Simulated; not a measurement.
PBE against PBE0 for [boric acid]+, multiplicity 2. Each level is taken at its own relaxed geometries (where no basis is named, def2-TZVP; DFT functionals carry a dispersion term only where D3 is named).

The structure compared is the lowest at PBE0 among those that both levels reach and that pass the checks made (modes over 15 cm⁻¹, clear bonding, no singlet with degenerate open orbitals and, where defined, T1 under 0.022 for singlets or 0.03 for open shells and <S²> within 0.1 of the pure value). Its geometry at PBE0:

```xyz
7

O     -1.1939    -0.4182     0.4162
B      0.1311    -0.1569     0.0214
O      0.0641     1.2183    -0.1693
O      1.0627    -1.0409    -0.1634
H     -1.8614    -0.6283    -0.2673
H     -0.1672     1.8175     0.5646
H      1.9645    -0.7915    -0.4022
```
Charge +1, spin multiplicity 2.

```
quantity                                                                                                                                      PBE   PBE0  PBE − PBE0
------------------------------------------------------------------------------------------------------------------------------------------  -----  -----  ----------
shortest O–B bond (Å)                                                                                                                       1.314  1.297      +0.017
longest O–B bond (Å)                                                                                                                        1.413  1.407      +0.006
mean O–H bond (Å)                                                                                                                           0.984  0.973      +0.011
highest mode (cm⁻¹)                                                                                                                          3682   3833        -151
harmonic zero-point energy (kcal/mol)                                                                                                       26.99  28.46       -1.46
```

At PBE0 a second conformation lies 2.5 kcal/mol higher (electronic energy, without zero-point terms); at PBE two different starts relaxed to one and the same minimum, so there is no PBE gap to set beside it. The ab initio and DFT runs are unrestricted. Only some starts were tried; other isomers or loose complexes may lie lower. Modes are matched by rank, not by symmetry. 

PBE0 is itself an approximate functional, so these are differences between two approximations. Differences are taken before rounding.
Like structures have the same bonds, angles within 12° and torsions within 30°; open shells and d-metal species must also agree within 0.045 Å and 12 % in the top mode, and such a diatomic may not be both longer by over 0.015 Å and stiffer by over 3 % at one level, to screen out the grossest mismatches of electronic state.
Bonds are judged by distance (1.2 times the sum of covalent radii, 1.32 for bridging hydrogen, 1.5 where pieces are held stiffly; atoms across a flat four-ring of two O, N, S or halogen bridges, and doubly bridged s-block atoms, are not joined).
